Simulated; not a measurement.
# Molecular dynamics of CH4F3Si

Input file:

```yaml
crystal:
  periodic: [false, false, false]
  atoms:
    - { symbol: Si, position_ang: [0.00027, -4.0e-06, -0.02811] }
    - { symbol: H, position_ang: [7.1e-05, -6.7e-05, 1.578318] }
    - { symbol: H, position_ang: [1.408385, 0.001589, -0.509884] }
    - { symbol: H, position_ang: [-0.705046, 1.218635, -0.510133] }
    - { symbol: H, position_ang: [-0.702322, -1.220171, -0.510247] }
    - { symbol: C, position_ang: [9.0e-06, -4.3e-05, 3.194116] }
    - { symbol: F, position_ang: [-0.679246, -1.054592, 3.616514] }
    - { symbol: F, position_ang: [1.252929, -0.060978, 3.616454] }
    - { symbol: F, position_ang: [-0.57365, 1.115529, 3.616374] }
magnetization:
  spin_polarized: true
  initial_magnetization: 1
basis:
  gaussian: { orbitals: "6-31G*" }
hamiltonian:
  xc: pbe0
  dispersion: d4
md:
  timestep: 0.5
  n_steps: 200
  ensemble: nve
  temperature: 300.0
  initial_velocities: maxwell_boltzmann
  seed: 2599
```

Command:

```bash
$ dft run input.yaml --threads 2 --pin off --max-ram 3072MiB --backend cpu --events-out ev --progress --plain --runs-dir out
```

It starts at the highest image of a converged band. Of that band: A vibrational analysis at the climbing image gives one clearly imaginary mode, 818i cm⁻¹, and a faint second one (40i cm⁻¹) that may be numerical noise or a soft torsion: probably a first-order saddle point.

Output, in part (one step line in 4, the closing report, with atoms numbered from 0):

```
md step     0: t =     0.00 fs  T =   300.0 K  F+E_penalty+E_count = -17114.80678948 eV  E_kin = 0.271446 eV  conserved = -17114.53534348 eV  (28 SCF iters)
md step     4: t =     2.00 fs  T =   275.0 K  F+E_penalty+E_count = -17114.78406941 eV  E_kin = 0.248867 eV  conserved = -17114.53520224 eV  (26 SCF iters)
md step     8: t =     4.00 fs  T =   231.5 K  F+E_penalty+E_count = -17114.74455507 eV  E_kin = 0.209507 eV  conserved = -17114.53504833 eV  (27 SCF iters)
md step    12: t =     6.00 fs  T =   208.0 K  F+E_penalty+E_count = -17114.72323589 eV  E_kin = 0.188169 eV  conserved = -17114.53506714 eV  (26 SCF iters)
md step    16: t =     8.00 fs  T =   204.9 K  F+E_penalty+E_count = -17114.72044305 eV  E_kin = 0.185366 eV  conserved = -17114.53507674 eV  (27 SCF iters)
md step    20: t =    10.00 fs  T =   220.3 K  F+E_penalty+E_count = -17114.73441187 eV  E_kin = 0.199347 eV  conserved = -17114.53506455 eV  (27 SCF iters)
md step    24: t =    12.00 fs  T =   254.8 K  F+E_penalty+E_count = -17114.76568737 eV  E_kin = 0.230517 eV  conserved = -17114.53517001 eV  (27 SCF iters)
md step    28: t =    14.00 fs  T =   282.5 K  F+E_penalty+E_count = -17114.79092063 eV  E_kin = 0.255644 eV  conserved = -17114.53527677 eV  (27 SCF iters)
md step    32: t =    16.00 fs  T =   281.2 K  F+E_penalty+E_count = -17114.78958420 eV  E_kin = 0.254424 eV  conserved = -17114.53516006 eV  (26 SCF iters)
md step    36: t =    18.00 fs  T =   276.7 K  F+E_penalty+E_count = -17114.78547388 eV  E_kin = 0.250391 eV  conserved = -17114.53508251 eV  (26 SCF iters)
md step    40: t =    20.00 fs  T =   287.6 K  F+E_penalty+E_count = -17114.79540436 eV  E_kin = 0.260210 eV  conserved = -17114.53519453 eV  (26 SCF iters)
md step    44: t =    22.00 fs  T =   292.1 K  F+E_penalty+E_count = -17114.79950905 eV  E_kin = 0.264318 eV  conserved = -17114.53519071 eV  (26 SCF iters)
md step    48: t =    24.00 fs  T =   291.5 K  F+E_penalty+E_count = -17114.79883328 eV  E_kin = 0.263751 eV  conserved = -17114.53508220 eV  (26 SCF iters)
md step    52: t =    26.00 fs  T =   309.5 K  F+E_penalty+E_count = -17114.81516586 eV  E_kin = 0.280029 eV  conserved = -17114.53513637 eV  (26 SCF iters)
md step    56: t =    28.00 fs  T =   333.0 K  F+E_penalty+E_count = -17114.83659044 eV  E_kin = 0.301315 eV  conserved = -17114.53527551 eV  (26 SCF iters)
md step    60: t =    30.00 fs  T =   334.3 K  F+E_penalty+E_count = -17114.83760690 eV  E_kin = 0.302485 eV  conserved = -17114.53512239 eV  (26 SCF iters)
md step    64: t =    32.00 fs  T =   347.8 K  F+E_penalty+E_count = -17114.84968510 eV  E_kin = 0.314688 eV  conserved = -17114.53499700 eV  (25 SCF iters)
md step    68: t =    34.00 fs  T =   398.4 K  F+E_penalty+E_count = -17114.89572399 eV  E_kin = 0.360486 eV  conserved = -17114.53523831 eV  (25 SCF iters)
md step    72: t =    36.00 fs  T =   432.5 K  F+E_penalty+E_count = -17114.92665829 eV  E_kin = 0.391312 eV  conserved = -17114.53534602 eV  (25 SCF iters)
md step    76: t =    38.00 fs  T =   422.2 K  F+E_penalty+E_count = -17114.91721813 eV  E_kin = 0.382025 eV  conserved = -17114.53519264 eV  (25 SCF iters)
md step    80: t =    40.00 fs  T =   402.4 K  F+E_penalty+E_count = -17114.89917801 eV  E_kin = 0.364078 eV  conserved = -17114.53509995 eV  (25 SCF iters)
md step    84: t =    42.00 fs  T =   395.4 K  F+E_penalty+E_count = -17114.89299473 eV  E_kin = 0.357800 eV  conserved = -17114.53519514 eV  (26 SCF iters)
md step    88: t =    44.00 fs  T =   383.2 K  F+E_penalty+E_count = -17114.88192579 eV  E_kin = 0.346767 eV  conserved = -17114.53515892 eV  (26 SCF iters)
md step    92: t =    46.00 fs  T =   377.1 K  F+E_penalty+E_count = -17114.87617811 eV  E_kin = 0.341206 eV  conserved = -17114.53497229 eV  (25 SCF iters)
md step    96: t =    48.00 fs  T =   414.9 K  F+E_penalty+E_count = -17114.91055820 eV  E_kin = 0.375429 eV  conserved = -17114.53512891 eV  (24 SCF iters)
md step   100: t =    50.00 fs  T =   461.1 K  F+E_penalty+E_count = -17114.95254691 eV  E_kin = 0.417179 eV  conserved = -17114.53536786 eV  (25 SCF iters)
md step   104: t =    52.00 fs  T =   461.2 K  F+E_penalty+E_count = -17114.95258280 eV  E_kin = 0.417314 eV  conserved = -17114.53526862 eV  (25 SCF iters)
md step   108: t =    54.00 fs  T =   438.4 K  F+E_penalty+E_count = -17114.93172981 eV  E_kin = 0.396655 eV  conserved = -17114.53507454 eV  (25 SCF iters)
md step   112: t =    56.00 fs  T =   438.8 K  F+E_penalty+E_count = -17114.93219069 eV  E_kin = 0.397062 eV  conserved = -17114.53512844 eV  (25 SCF iters)
md step   116: t =    58.00 fs  T =   450.6 K  F+E_penalty+E_count = -17114.94294705 eV  E_kin = 0.407691 eV  conserved = -17114.53525623 eV  (25 SCF iters)
md step   120: t =    60.00 fs  T =   445.9 K  F+E_penalty+E_count = -17114.93860251 eV  E_kin = 0.403496 eV  conserved = -17114.53510673 eV  (26 SCF iters)
md step   124: t =    62.00 fs  T =   453.6 K  F+E_penalty+E_count = -17114.94554864 eV  E_kin = 0.410471 eV  conserved = -17114.53507813 eV  (24 SCF iters)
md step   128: t =    64.00 fs  T =   477.3 K  F+E_penalty+E_count = -17114.96715284 eV  E_kin = 0.431855 eV  conserved = -17114.53529764 eV  (25 SCF iters)
md step   132: t =    66.00 fs  T =   470.4 K  F+E_penalty+E_count = -17114.96084508 eV  E_kin = 0.425598 eV  conserved = -17114.53524696 eV  (25 SCF iters)
md step   136: t =    68.00 fs  T =   444.3 K  F+E_penalty+E_count = -17114.93700358 eV  E_kin = 0.401973 eV  conserved = -17114.53503052 eV  (25 SCF iters)
md step   140: t =    70.00 fs  T =   449.7 K  F+E_penalty+E_count = -17114.94197426 eV  E_kin = 0.406920 eV  conserved = -17114.53505469 eV  (25 SCF iters)
md step   144: t =    72.00 fs  T =   480.7 K  F+E_penalty+E_count = -17114.97025534 eV  E_kin = 0.434980 eV  conserved = -17114.53527550 eV  (25 SCF iters)
md step   148: t =    74.00 fs  T =   486.7 K  F+E_penalty+E_count = -17114.97564133 eV  E_kin = 0.440395 eV  conserved = -17114.53524675 eV  (26 SCF iters)
md step   152: t =    76.00 fs  T =   471.4 K  F+E_penalty+E_count = -17114.96164894 eV  E_kin = 0.426554 eV  conserved = -17114.53509483 eV  (25 SCF iters)
md step   156: t =    78.00 fs  T =   465.1 K  F+E_penalty+E_count = -17114.95601692 eV  E_kin = 0.420796 eV  conserved = -17114.53522094 eV  (30 SCF iters)
md step   160: t =    80.00 fs  T =   444.1 K  F+E_penalty+E_count = -17114.93706811 eV  E_kin = 0.401817 eV  conserved = -17114.53525145 eV  (27 SCF iters)
md step   164: t =    82.00 fs  T =   405.5 K  F+E_penalty+E_count = -17114.90195517 eV  E_kin = 0.366925 eV  conserved = -17114.53502995 eV  (26 SCF iters)
md step   168: t =    84.00 fs  T =   402.2 K  F+E_penalty+E_count = -17114.89886565 eV  E_kin = 0.363902 eV  conserved = -17114.53496413 eV  (26 SCF iters)
md step   172: t =    86.00 fs  T =   448.3 K  F+E_penalty+E_count = -17114.94083449 eV  E_kin = 0.405614 eV  conserved = -17114.53522074 eV  (25 SCF iters)
md step   176: t =    88.00 fs  T =   482.3 K  F+E_penalty+E_count = -17114.97175815 eV  E_kin = 0.436406 eV  conserved = -17114.53535188 eV  (25 SCF iters)
md step   180: t =    90.00 fs  T =   471.8 K  F+E_penalty+E_count = -17114.96203392 eV  E_kin = 0.426893 eV  conserved = -17114.53514085 eV  (29 SCF iters)
md step   184: t =    92.00 fs  T =   459.1 K  F+E_penalty+E_count = -17114.95050814 eV  E_kin = 0.415390 eV  conserved = -17114.53511769 eV  (25 SCF iters)
md step   188: t =    94.00 fs  T =   453.2 K  F+E_penalty+E_count = -17114.94531866 eV  E_kin = 0.410085 eV  conserved = -17114.53523321 eV  (25 SCF iters)
md step   192: t =    96.00 fs  T =   433.6 K  F+E_penalty+E_count = -17114.92743065 eV  E_kin = 0.392305 eV  conserved = -17114.53512526 eV  (26 SCF iters)
md step   196: t =    98.00 fs  T =   424.9 K  F+E_penalty+E_count = -17114.91951495 eV  E_kin = 0.384491 eV  conserved = -17114.53502430 eV  (25 SCF iters)
md step   200: t =   100.00 fs  T =   449.1 K  F+E_penalty+E_count = -17114.94155110 eV  E_kin = 0.406371 eV  conserved = -17114.53517961 eV  (29 SCF iters)
Total energy: -17114.94157355 eV, -628.9625019038 hartree
Atom 0 at     0.079387     0.087410    -0.692905 Å, force    -0.174760    -0.114616    -1.100104 eV/Å
Atom 1 at     0.107220    -1.402549    -0.938171 Å, force     0.194640     0.360623     0.287639 eV/Å
Atom 2 at     1.087917     0.598701     0.268603 Å, force     0.049843    -0.141205     0.044255 eV/Å
Atom 3 at    -1.289923     0.439281    -0.272559 Å, force    -0.186368     0.068963     0.273681 eV/Å
Atom 4 at     0.254883     0.739583    -2.056893 Å, force     0.113368    -0.175177     0.542085 eV/Å
Atom 5 at    -0.113704    -0.185277     3.559397 Å, force    -0.231428     0.800151     0.362593 eV/Å
Atom 6 at    -0.665906    -0.920847     4.507478 Å, force     0.104937     0.035639    -0.212832 eV/Å
Atom 7 at     1.199932    -0.175836     3.656794 Å, force    -0.031375    -0.140397    -0.061161 eV/Å
Atom 8 at    -0.587496     1.064628     3.598559 Å, force     0.161143    -0.693982    -0.136155 eV/Å
Dipole moment:     0.029008    -0.042782     0.014184 e Å
```

The run went to its last step. The conserved energy stayed within 0.045 meV per atom of its start (net change 0.018 meV per atom), so the integration is sound. The kinetic energy rose, since the run started high on the potential surface and went downhill. It ends in pieces (CF3 + H4Si), so much of that is their flight and rotation, not heat. A run of 0.1 ps of so small a system gives no equilibrium averages.

Between its relaxed ends the band would form H2–C6 and break Si1–H2. These pairs go: H2–C6 1.62 → 4.66 Å, Si1–H2 1.61 → 1.51 Å. In the last frame they stand as before the step (other bonds may differ from the relaxed reactants and products). It ends as CF3 + H4Si. Pairs count as bonded within 1.25 times the sum of covalent radii (0.12 Å more for H–H).

Last frame:

```xyz
9
Properties=species:S:1:pos:R:3
Si 0.079 0.087 -0.693
H 0.107 -1.403 -0.938
H 1.088 0.599 0.269
H -1.290 0.439 -0.273
H 0.255 0.740 -2.057
C -0.114 -0.185 3.559
F -0.666 -0.921 4.508
F 1.200 -0.176 3.657
F -0.588 1.065 3.599
```

Time of the run: 10 min on 2 threads of Arm Neoverse V1, with other jobs on the host, peak memory 0.24 GiB.
